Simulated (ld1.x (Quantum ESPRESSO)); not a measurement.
# Fe (Z = 26) PAW: all-electron and pseudo phase curves

```json
{"Element": "iron (Fe)", "Generator": "ld1.x (Quantum ESPRESSO) 7.5", "Type": "PAW", "Functional": "LDA (PZ)", "Relativity": "scalar-relativistic", "Frozen core": "[Ar]", "Valence charge": "8", "Reference configuration": "3d6 4s1 4p0 (charge +1)", "Partial waves": "4s (bound): rcut 2.20, rcutus 2.55 bohr; 4s channel at 3.55 Ry: rcut 2.20, rcutus 2.55 bohr; 4p (bound, empty): rcut 1.70, rcutus 1.90 bohr; 4p channel at 0.55 Ry: rcut 1.70, rcutus 1.90 bohr; 3d (bound): rcut 1.25, rcutus 1.35 bohr; 3d channel at 0.1 Ry: rcut 1.25, rcutus 1.35 bohr", "Local potential": "all-electron potential smoothed inside 1.30 bohr (lloc = -2)", "Core correction": "Bessel-smoothed model core inside 0.65 bohr", "Augmentation charge": "PSQ, inside the norm-conserving radii"}
```

The phase is arctan(r·u′/u) with u = r·R(r), unwrapped; energies in Ry, scanned from -3 to 5 Ry. A pole is an energy at which the radial function vanishes at the test radius. The pseudo phase is shifted by a multiple of π to meet the all-electron one at the reference energy, and phase errors are pseudo minus all-electron; the curves can meet again beyond the range given. Levels narrower than the energy grid can be missing from the lists of poles.

```tsv
channel	radius (bohr)	reference energy (Ry)	poles, all-electron	poles, pseudo	unbroken range about the reference energy with phases within 0.05 rad	phase error 1 Ry above the reference energy (rad)
s	2.75	-0.93	0.48	0.47	below 2.7	-0.002
p	2.75	-0.55	1.40	1.40	below 4.0	+0.000
d	2.75	-1.20	-1.10, 3.03	-1.10, 3.03	the whole range	+0.000
```

Note: ghost state, extra bound levels that the all-electron valence spectrum of the same l lacks: p at -47.3 eV. A true bound ghost makes a file unfit for plane-wave use.

Phases in the s channel:

```json
{"E (Ry)": "-3.00", "all-electron": "1.280", "pseudo": "1.279"}
{"E (Ry)": "-2.76", "all-electron": "1.255", "pseudo": "1.253"}
{"E (Ry)": "-2.52", "all-electron": "1.222", "pseudo": "1.220"}
{"E (Ry)": "-2.28", "all-electron": "1.177", "pseudo": "1.176"}
{"E (Ry)": "-2.04", "all-electron": "1.113", "pseudo": "1.112"}
{"E (Ry)": "-1.80", "all-electron": "1.014", "pseudo": "1.012"}
{"E (Ry)": "-1.56", "all-electron": "0.841", "pseudo": "0.839"}
{"E (Ry)": "-1.32", "all-electron": "0.494", "pseudo": "0.492"}
{"E (Ry)": "-1.08", "all-electron": "-0.167", "pseudo": "-0.167"}
{"E (Ry)": "-0.84", "all-electron": "-0.819", "pseudo": "-0.819"}
{"E (Ry)": "-0.60", "all-electron": "-1.160", "pseudo": "-1.161"}
{"E (Ry)": "-0.36", "all-electron": "-1.333", "pseudo": "-1.333"}
{"E (Ry)": "-0.12", "all-electron": "-1.434", "pseudo": "-1.435"}
{"E (Ry)": "0.12", "all-electron": "-1.501", "pseudo": "-1.503"}
{"E (Ry)": "0.36", "all-electron": "-1.550", "pseudo": "-1.552"}
{"E (Ry)": "0.60", "all-electron": "-1.590", "pseudo": "-1.592"}
{"E (Ry)": "0.84", "all-electron": "-1.623", "pseudo": "-1.626"}
{"E (Ry)": "1.08", "all-electron": "-1.654", "pseudo": "-1.657"}
{"E (Ry)": "1.32", "all-electron": "-1.683", "pseudo": "-1.687"}
{"E (Ry)": "1.56", "all-electron": "-1.714", "pseudo": "-1.718"}
{"E (Ry)": "1.80", "all-electron": "-1.746", "pseudo": "-1.752"}
{"E (Ry)": "2.04", "all-electron": "-1.783", "pseudo": "-1.791"}
{"E (Ry)": "2.28", "all-electron": "-1.829", "pseudo": "-1.839"}
{"E (Ry)": "2.52", "all-electron": "-1.887", "pseudo": "-1.905"}
{"E (Ry)": "2.76", "all-electron": "-1.967", "pseudo": "-2.046"}
{"E (Ry)": "3.00", "all-electron": "-2.089", "pseudo": "-2.067"}
{"E (Ry)": "3.24", "all-electron": "-2.293", "pseudo": "-2.288"}
{"E (Ry)": "3.48", "all-electron": "-2.664", "pseudo": "-2.664"}
{"E (Ry)": "3.72", "all-electron": "-3.253", "pseudo": "-3.251"}
{"E (Ry)": "3.96", "all-electron": "-3.794", "pseudo": "-3.788"}
{"E (Ry)": "4.20", "all-electron": "-4.109", "pseudo": "-4.103"}
{"E (Ry)": "4.44", "all-electron": "-4.284", "pseudo": "-4.278"}
{"E (Ry)": "4.68", "all-electron": "-4.390", "pseudo": "-4.385"}
{"E (Ry)": "4.92", "all-electron": "-4.461", "pseudo": "-4.456"}
```

The calculation behind this took 2.7 s of wall time on one thread (processor not recorded).
